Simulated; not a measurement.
## Competing steps

Reactants: CH₇NSi ([CH3][SiH2][NH2]) + HF (brackets give SMILES or just the links). Saddle points were found for several chosen steps; others may exist. Gas-phase electronic energies, without zero-point energy, by CCSD(T) at an estimated basis limit (MP2 extrapolated from triple and quadruple zeta, plus CCSD(T) − MP2 in triple zeta); the program, def2-TZVPP and QZVPP, frozen cores, on PBE0-D4/def2-TZVP structures. Extrapolation: Hartree–Fock as exp(−7.88 √X), correlation as X^−2.97. No counterpoise correction.

(1) Rank the steps by the energy of their saddle points, lowest first, and give each saddle's height above the lowest. (An estimate is asked for; the value comes from the calculation.)
A. four-centre ligand exchange, to SiNH₄F ([NH2][SiH2][F]) + CH₄ (breaks or loosens C–Si, F–H; forms C–H, F–Si)
B. four-centre ligand exchange, to CH₅FSi ([CH3][SiH2][F]) + NH₃ (breaks or loosens F–H, N–Si; forms F–Si, H–N)

(2) Does the lowest of these saddles lead to the lowest end structure (the products still in contact)? (A judgement: the text doesn't fix the answer.)

No T1 diagnostic of these runs exceeds 0.012.

For scale, one of the runs: CCSD(T)/def2-TZVPP, 247 basis functions, launched by `dft run in.yaml --threads 4 --pin off --events-out ev --progress --plain --max-ram 9574MiB`. The run took 2.1 min on 4 CPU threads of an Arm Neoverse V1 (shared host), with 5.2 GiB of host memory at its peak.

## Answers

(1) By the calculation: B (0.00 kcal/mol), A (22.71 kcal/mol). Heights count from the lowest.

The lowest of these saddles lies at 7.94 kcal/mol relative to the separated reactants.

(2) Computed: No: the step over a higher saddle ends lower. Relative to the separated reactants, the ends lie at -24.79 (CH₅FSi ([CH3][SiH2][F]) + NH₃); -39.48 (SiNH₄F ([NH2][SiH2][F]) + CH₄) kcal/mol.
